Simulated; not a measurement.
All-electron atom: Ra+ in [Rn] 7s1 (the NIST ground configuration). Calculated with a radial shooting solver on a logarithmic mesh with Libxc functionals: non-relativistic Kohn-Sham, PBE, spin-polarised, spherical densities, point nucleus; open shells are filled with parallel spins first (spin-orbit coupling, left out, can overturn this in heavy ions); relativity is left out, which matters for an element this heavy.

Normalised radial functions P(r) = r R(r), r in bohr:

r,6s down
0.001276,0.0315
0.001497,0.0363
0.001757,0.0416
0.002062,0.0474
0.002439,0.0541
0.002862,0.0610
0.003358,0.0683
0.003941,0.0757
0.004625,0.0830
0.005428,0.0897
0.00642,0.0955
0.007534,0.0991
0.008842,0.0999
0.01038,0.0967
0.01218,0.0883
0.01429,0.0737
0.0169,0.0507
0.01984,0.0209
0.02328,-0.0157
0.02732,-0.0570
0.03206,-0.0990
0.03792,-0.1369
0.0445,-0.1587
0.05222,-0.1577
0.06128,-0.1267
0.07191,-0.0637
0.08439,0.0251
0.09983,0.1269
0.1172,0.2032
0.1375,0.2278
0.1613,0.1779
0.1893,0.0537
0.2222,-0.1126
0.2628,-0.2663
0.3084,-0.3213
0.3619,-0.2434
0.4247,-0.0424
0.4984,0.2126
0.5896,0.4238
0.6919,0.4715
0.812,0.3261
0.9529,0.0217
1.118,-0.3458
1.312,-0.6635
1.552,-0.8538
1.822,-0.8697
2.138,-0.7497
2.509,-0.5550
2.944,-0.3537
3.455,-0.1939
4.087,-0.0871
4.796,-0.0338
5.628,-0.0105
6.604,-0.0026
7.75,-0.0005
9.095,-0.0001
10.76,0.0000
12.63,0.0000
14.82,0.0000

6s down: eigenvalue -33.593 eV, 5 radial nodes at r = 0.0218, 0.0809, 0.200, 0.437, 0.962 bohr, <r> = 1.88 bohr, 90 % of the charge inside 2.67 bohr.

Timing: the calculation behind this needed 0.24 s (wall time) on one thread (processor not recorded).
